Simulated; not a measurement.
Yb II, 69 electrons, occupied as [Xe] 4f14 6s1.

Calculated with a radial shooting solver on a logarithmic mesh with Libxc functionals: scalar-relativistic Kohn-Sham, exchange-only PBE, spin-unpolarised, spherical densities, finite nucleus; Fermi nuclear charge, rms radius 5.3108 fm.

Energy parts (hartree):
part                   energy
total             -14053.8162
kinetic            15315.4761
electron-nucleus  -34582.1184
Hartree             5501.2799
exchange            -288.4538

Orbitals (lengths in bohr, moments of r in powers of bohr; <r^-3> diverges for s and p1/2):
orbital  occ.  eigenvalue (hartree)  <r^-3>      <r>
1s          2             -2250.324       -  0.01966
2s          2             -381.4571       -  0.08334
2p          6             -336.2756   15970  0.07414
3s          2             -86.13428       -   0.2167
3p          6             -72.51033    3484   0.2162
3d         10             -55.90901   458.0   0.1961
4s          2             -17.10480       -   0.4879
4p          6             -12.63210   790.5   0.5183
4d         10              -6.74235   87.43   0.5601
5s          2              -2.22540       -    1.209
5p          6              -1.21620   94.40    1.452
6s          1              -0.32305       -    3.604
4f         14              -0.31617   12.28   0.7899

The highest occupied level is 4f at -8.603 eV. Summed over all electrons, <r^2> = 51.68 bohr^2, which gives a Langevin (diamagnetic) susceptibility term of -40.9 x 10^-6 cm^3/mol.

The run behind this took 0.18 s (wall time) on one thread (processor not recorded).
